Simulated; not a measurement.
Values are calculated unless marked as measured or tabulated.
Q: Ionisation of Ra+, [Rn] 7s1, to Ra2+, [Rn], under several functionals. Dirac Kohn-Sham, spin-unpolarised, spherical densities, finite nucleus; a radial shooting solver on a logarithmic mesh with Libxc functionals. Known Delta-SCF values: AM05 10.019 eV; SOGGA 9.962 eV; Wu-Cohen GGA 9.998 eV. What does PBE give, and what is its highest occupied eigenvalue?

A: 10.123 eV by Delta-SCF; the 7s1/2 eigenvalue is -7.692 eV. NIST: 10.147 eV (measured).

Beside tabulated values, note that spin-unpolarised runs miss the spin-polarisation part of the exchange energy of open shells.

Time and hardware: 14 timed runs behind this took 0.17 to 0.21 s of wall time each (median 0.18 s), on one thread (processor not recorded).
